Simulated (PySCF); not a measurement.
C2H7Ga.
SMILES: `C[CH2][GaH2]`

A PySCF run (density fitting, gas phase, GFN2-xTB geometry) gave HOMO -8.91 eV, LUMO -0.60 eV, dipole 0.88 D and E = -2005.014 Eh.

**Question.** Which of these levels was it?
A. PBE/pcSseg-2
B. PBE0/pcSseg-1
C. X3LYP/pcSseg-1
D. CAM-B3LYP/def2-SVPD
E. PBE0/cc-pVTZ

**Answer.** D. It is CAM-B3LYP/def2-SVPD. All candidates on this geometry:

```csv
level and settings,kind,basis functions,SCF cycles,E (Eh),HOMO (eV),LUMO (eV),dipole (D)
PBE/pcSseg-2,GGA,233,12,-2004.9150,-6.39,-2.31,0.96
"X3LYP/pcSseg-1, fitting basis def2-universal-jkfit",global hybrid,110,9,-2004.9547,-7.46,-1.73,0.91
"PBE0/cc-pVTZ, grid level 4, energy threshold 1e-07 Eh",global hybrid,201,7,-2004.9572,-7.54,-1.48,0.92
PBE0/pcSseg-1,global hybrid,110,10,-2004.6794,-7.64,-1.51,0.90
CAM-B3LYP/def2-SVPD,range-separated hybrid,134,10,-2005.0142,-8.91,-0.60,0.88
```

The nearest other candidate, by the summed differences of HOMO and LUMO, is PBE0/pcSseg-1: its HOMO differs by +1.27 eV and its LUMO by -0.91 eV. Cycle counts include a coarse-grid stage where the run had one.

Cost: 5 timed runs behind this (inputs of 10 atoms) took 5.3 to 29 s of wall time each (median 10 s), on one thread of Arm Neoverse V1 or Arm Neoverse V2 (where recorded). Of these: X3LYP/pcSseg-1 NMR shielding, 5.3 s; PBE0/cc-pVTZ NMR shielding, 29 s. Each time covers all that its run computed. Some hosts were shared, so the times are rough.
